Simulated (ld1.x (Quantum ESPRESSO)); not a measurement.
# Scattering properties, TM potential for U

| Quantity | Value |
| --- | --- |
| Element | U |
| Generator | ld1.x (Quantum ESPRESSO) 7.5 |
| Type | norm-conserving Troullier–Martins (Kleinman–Bylander form) |
| Functional | PBE |
| Relativity | scalar-relativistic |
| Frozen core | [Xe] 4f14 5d10 |
| Valence charge | 14 |
| Reference configuration | 5f2 6s2 6p6 6d2 7s2 7p0 |
| Partial waves | 6p (bound): rc 1.95 bohr; 6d (bound): rc 3.60 bohr; 5f (bound): rc 1.55 bohr; 6s (bound): rc 1.50 bohr |
| Local potential | the s channel |
| Core correction | none |

Occupied shells without a wave of their own: 7s. They enter only through the test configuration that unscreens the potential.

The phase is arctan(r·u′/u) with u = r·R(r), unwrapped; energies in Ry, scanned from -6 to 5 Ry. A pole is an energy at which the radial function vanishes at the test radius. The pseudo phase is shifted by a multiple of π to meet the all-electron one at the reference energy, and phase errors are pseudo minus all-electron; the curves can meet again beyond the range given. Levels narrower than the energy grid can be missing from the lists of poles.

For each channel, where are the poles, and over which energies does the pseudopotential scatter like the atom?

```tsv
channel	radius (bohr)	reference energy (Ry)	poles, all-electron	poles, pseudo	unbroken range about the reference energy with phases within 0.05 rad	phase error 1 Ry above the reference energy (rad)
s	3.89	-3.72	-3.71, 0.56, 4.88	-3.71, 0.52, 4.63	below -0.5	-0.000
p	3.89	-1.86	-1.83, 1.60	-1.83, 1.54	below 2.9	-0.001
d	3.89	-0.23	0.08, 3.29	0.08, 3.07	below 1.1	-0.008
f	3.89	-0.47	-0.44, 2.10	-0.44, 2.12	below 3.3	+0.004
```

Phases in the p channel:

```
E (Ry)  all-electron  pseudo
 -6.00         1.462   1.462
 -5.48         1.456   1.456
 -4.96         1.450   1.450
 -4.44         1.442   1.442
 -3.92         1.432   1.432
 -3.40         1.419   1.419
 -2.88         1.402   1.402
 -2.36         1.371   1.371
 -1.84        -1.535  -1.535
 -1.32        -1.797  -1.798
 -0.80        -1.890  -1.891
 -0.28        -2.135  -2.140
  0.24        -3.563  -3.607
  0.76        -4.477  -4.489
  1.28        -4.656  -4.665
  1.80        -4.742  -4.752
  2.32        -4.814  -4.830
  2.84        -4.915  -4.957
  3.36        -5.204  -5.504
  3.88        -7.002  -7.393
  4.40        -7.612  -7.686
  4.92        -7.739  -7.776
```

The run behind this took 4 s of wall time on one thread (processor not recorded).
